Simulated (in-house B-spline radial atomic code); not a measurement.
Spin-orbit splittings of orbital energies (j = l + 1/2 less j = l - 1/2) and ratios of mean radii (lower j over upper j) along the 87-electron series, configuration [Rn] 5f1. Computed with a radial B-spline atomic code at the basis-set limit: Dirac-Hartree-Fock, average of the configuration, finite nuclei.

```
 ion   Z  splitting of 6p (eV)  radius ratio of 6p  splitting of 4f (eV)  radius ratio of 4f  splitting of 5f (eV)  radius ratio of 5f
Th3+  90                8.4648             0.89659                9.7451             0.98555               0.48946             0.97953
Pa4+  91                9.8771             0.89991                 10.46             0.98535               0.70185             0.98276
 U5+  92                11.431             0.90215                11.214             0.98515               0.91673             0.98433
Np6+  93                13.125             0.90361                12.007             0.98493                1.1407             0.98523
```

Run times: 4 timed runs behind this took 1.4 to 1.9 s of wall time each, on one thread (processor not recorded).
